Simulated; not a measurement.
Species: H3GaS, SMILES `[SH][GaH2]` (charge 0, multiplicity 1), formula H₃GaS.

### Question
How many basis functions does frozen-core CCSD(T)/cc-pVTZ // B3LYP-D3(BJ)/def2-TZVP use, how many core orbitals are frozen, and how many electrons are correlated?

### Answer
119 basis functions and 14 frozen orbitals, which leaves 22 correlated electrons (filled d shells below the valence shell are correlated). Core time is of the order of seconds.
